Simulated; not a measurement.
All-electron atom: He+ in 1s0.75 2p0.25 (fractional occupations, a model configuration). Calculated with a radial shooting solver on a logarithmic mesh with Libxc functionals: Dirac Kohn-Sham, PBEsol, spin-unpolarised, spherical densities, finite nucleus; open shells fill j = l - 1/2 first; Gaussian nuclear charge, rms radius 1.6755 fm.

X-ray form factor f0, the Fourier transform of the density (f0(0) = 1):

sin(theta)/lambda (1/angstrom)  f0 (electrons)
0.05                                     0.937
0.1                                      0.811
0.15                                     0.698
0.2                                      0.612
0.25                                     0.539
0.3                                      0.472
0.4                                      0.352
0.5                                      0.256
0.6                                      0.184
0.8                                      0.096
1                                        0.052
1.25                                     0.026
1.5                                      0.014
2                                        0.005

Timing: the run behind this took 0.06 s on one thread (processor not recorded).
